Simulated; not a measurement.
Reactions of `B[SiH2]CB[SiH3]`.

Computed with an electronic-structure code on PBE0-D4/def2-TZVP structures; ΔE is electronic, products minus reactants. CCSD(T)/CBS adds triple-zeta CCSD(T) − MP2 to the extrapolated MP2 energy (def2 sets, frozen cores). This one scheme is used for every species. For Se outer-core shells are correlated without core-valence functions, which leaves a few kJ/mol of doubt a bond. Scalar relativity is left out up to krypton. One conformer a species, not always the lowest. Close contacts that the SMILES don't draw, and that count in the energies: H···B 1.28 Å in `B[SiH2]CB[SiH3]`.

Task: Order these by ΔE at CCSD(T)/CBS, lowest first. (An estimate is asked.)
A. `B[SiH2]CB[SiH3]` → `B[SiH2]B[SiH2]C`
B. `B[SiH2]CB[SiH3]` + HCl → `B[SiH2]Cl` + `CB[SiH3]`
C. `B[SiH2]CB[SiH3]` + `C[SeH]` → `C[Se]B[SiH3]` + `B[SiH2]C`
D. `B[SiH2]CB[SiH3]` → `B[SiH](B)[SiH2]C`
E. `B[SiH2]CB[SiH3]` + `N[SiH3]` → `B[SiH2]N[SiH3]` + `CB[SiH3]`
F. `B[SiH2]CB[SiH3]` → `BC([SiH3])B[SiH3]`
G. `B[SiH2]CB[SiH3]` + `C=N` → `C=NB[SiH3]` + `B[SiH2]C`
H. `B[SiH2]CB[SiH3]` + NH₃ → `B[SiH2]N` + `CB[SiH3]`

Result: G (-59.7 kJ/mol), C (-44.5 kJ/mol), B (-31.7 kJ/mol), F (-13.8 kJ/mol), E (+8.5 kJ/mol), H (+22.7 kJ/mol), D (+44.3 kJ/mol), A (+71.8 kJ/mol).

Largest T1 diagnostic: 0.017, for `C=NB[SiH3]`.

Wall times of runs on species here (2 to 15 atoms): PBE0-D4/def2-TZVP relaxation (16 runs), 0.65 s to 2.1 min each; PBE0-D4/def2-TZVP vibrational analysis (12 runs), 1.5 s to 3.7 min each. They ran on 2 to 4 threads of various AMD EPYC, Arm Neoverse and Intel Xeon processors (where recorded). Some hosts were shared, and the program was a development build.
